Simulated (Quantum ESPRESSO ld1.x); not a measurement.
Results of a calculation; reference values are marked as such.
Fr37+, 50 electrons, occupied as [Kr] 4d10 4f4 (the NIST ground configuration). Code: ld1.x of Quantum ESPRESSO 7.5. Model: non-relativistic Kohn-Sham, LDA (Slater exchange, VWN5 correlation), spin-unpolarised, spherical densities, point nucleus; relativity is left out, which matters for an element this heavy.

Radial electron density D(r) = 4 pi r^2 rho(r):

```
   r/bohr * D(r) (the largest magnitude, 160, reaches the edge; | marks zero)
0.0006504 |*
0.0008268 |*
 0.001051 | *
 0.001347 |  *
 0.001712 |   *
 0.002177 |      *
 0.002767 |         *
 0.003518 |             *
 0.004508 |                  *
 0.005731 |                        *
 0.007285 |                              *
 0.009261 |                                   *
  0.01177 |                                      *
  0.01509 |                                     *
  0.01918 |                                   *
  0.02438 |                                   *
    0.031 |                                       *
   0.0394 |                                                *
  0.05049 |                                                      *
  0.06419 |                                                    *
   0.0816 |                                              *
   0.1037 |                                               *
   0.1319 |                                                  *
   0.1676 |                                           *
   0.2148 |                            *
   0.2731 |                          *
   0.3472 |                            *
   0.4414 |                  *
   0.5611 |     *
    0.719 |*
    0.914 *
    1.162 *
```

D(r) has 4 maxima, at r = 0.0131, 0.0538, 0.131, 0.328 bohr, and minima at 0.0223, 0.0905, 0.248 bohr, inside which lie 1.92, 11.55, 29.99 electrons.

Run time: the calculation behind this needed 1.5 s of wall time on one thread (processor not recorded).
